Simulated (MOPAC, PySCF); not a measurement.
C$_{2}$H$_{4}$S$_{2}$, SMILES `S/C=C/S` (H–S–C–C torsion 180°, C–C–S–H torsion 0°), neutral singlet in the gas phase. 

Z-matrix (Å, degrees):
```
C
C 1 1.3420
H 1 1.0908 2 121.50
H 2 1.0931 1 121.03 3 180.00
S 2 1.7554 4 111.38 1 180.00
H 5 1.3550 2 97.06 4 -180.00
S 1 1.7660 3 115.91 2 180.00
H 7 1.3505 1 95.94 3 0.00
```
Charge 0, multiplicity 1.

All levels are single points at this geometry (PBE-D3(BJ)/def2-TZVP); Pople sets use spherical d functions. Orbital energies aren't observables, and empty levels follow the basis.

PBE-D3(BJ)/def2-TZVP in PySCF gives dipole (D) = 1.60.

Problem. Estimate the dipole (D) from each of these levels: B3LYP/6-311+G** in PySCF; B3LYP/6-31G* in PySCF; B3LYP/LANL2DZ in PySCF; BP86/6-31G* in PySCF; M06-2X/6-31G* in PySCF; PBE/6-31G* in PySCF; SVWN5/6-31G* in PySCF; HF/3-21G in PySCF; HF/6-31G* in PySCF; HF/STO-3G in PySCF; PM3 in MOPAC; PM6 in MOPAC.

Solution. 
| level | dipole (D) |
|---|---|
| B3LYP/6-311+G** in PySCF | 1.81 |
| B3LYP/6-31G* in PySCF | 1.86 |
| B3LYP/LANL2DZ in PySCF | 2.23 |
| BP86/6-31G* in PySCF | 1.89 |
| M06-2X/6-31G* in PySCF | 1.90 |
| PBE/6-31G* in PySCF | 1.92 |
| SVWN5/6-31G* in PySCF | 2.02 |
| HF/3-21G in PySCF | 2.33 |
| HF/6-31G* in PySCF | 1.89 |
| HF/STO-3G in PySCF | 1.44 |
| PM3 in MOPAC | 2.45 |
| PM6 in MOPAC | 1.90 |
